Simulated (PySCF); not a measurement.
**Structure revision by computed shifts**

A compound C$_{3}$H$_{8}$O$_{3}$Si gives the data below (simulated from a calculation) and was assigned the structure `O[Si](O)(O)C1CC1`.

¹³C{¹H} NMR (computed): δ 67.0 (CH2, 2C), 36.0 (CH2).

¹H NMR (400 MHz, computed): δ 4.35 (m, 2H), 4.27 (m, 2H), 4.20 (s, 1H), 2.22 (br s, 1H), 2.13 (m, 1H), 1.22 (m, 1H).

PySCF calculation with GFN2-xTB geometry and NMR shieldings at PBE0/pcSseg-1/GIAO; single conformer, rapidly exchanging positions averaged, in vacuum, no relativistic terms.

Scale: ¹H (31.72 ppm), ¹³C (186.93 ppm) against TMS (reference shieldings calculated alike).

(1) Compare with the shifts computed for the proposed structure, pairing carbons in order of shift.

(2) Which isomer fits?

Results:

(1) Mapped SMILES: `[OH:1][Si:2]([OH:3])([OH:4])[CH:5]1[CH2:6][CH2:7]1`. Each H is labelled by its parent atom.

```json
{"atom": "C6", "computed for proposal": "1.8", "given list": "67.0", "difference": "-65.2"}
{"atom": "C7", "computed for proposal": "1.8", "given list": "67.0", "difference": "-65.2"}
{"atom": "C5", "computed for proposal": "-1.8", "given list": "36.0", "difference": "-37.8"}
```

The rms difference is 57.6 ppm and the largest -65.2 ppm at C6 (three-membered-ring carbon). The carbon types in order of shift don't match either: CH2, CH2, CH for the proposal against CH2, CH2, CH2 in the data. The proposal doesn't fit.

(2) SMILES O[SiH]1OCCCO1.

Carbon types of the structure: 3 × CH2, leaving 2 H on heteroatoms. δC 67.0: sp3 CH2 bonded to O; pulled downfield by the heteroatom. δC 36.0: sp3 CH2 in a ring; a saturated carbon with 2 carbon neighbours and no heteroatom attached. δH 4.35, 4.27: hydrogen on an sp3 CH2 bonded to O; its carbon carries O, hence the downfield position. δH 2.22: hydrogen on an oxygen bonded to Si; exchangeable; this is the value without hydrogen bonding to other molecules.

Other isomers checked: CC(=O)OCO[SiH3] (rms 67.3 ppm); CO[SiH2]OCC=O (rms 84.8 ppm).

The shifts were computed for this structure.

The OH or NH signal is concentration- and solvent-dependent in practice; the value given is the gas-phase one. Shifts are as computed. Against solution values, carbons near 30 ppm lie about +3 ppm off and those near 130 ppm about +5 ppm. Of 1211 compounds with measured shifts, 218 miss one by over three times the rms of a fit or turn the order of signals round; such compounds aren't used in these exercises. No couplings were computed; multiplicities are counted from neighbouring protons, with m where these are inequivalent, close in shift, in a saturated or five-membered ring or joined by F or P, and br s for small geminal =CH2 splittings.

Time and hardware: 4 timed runs behind this (PBE0/pcSseg-1 NMR shielding; inputs of 15 atoms) took 9.9 to 47 s of wall time each, on one thread of various AMD EPYC, Arm Neoverse and Intel Xeon processors. The hosts were shared with other jobs.
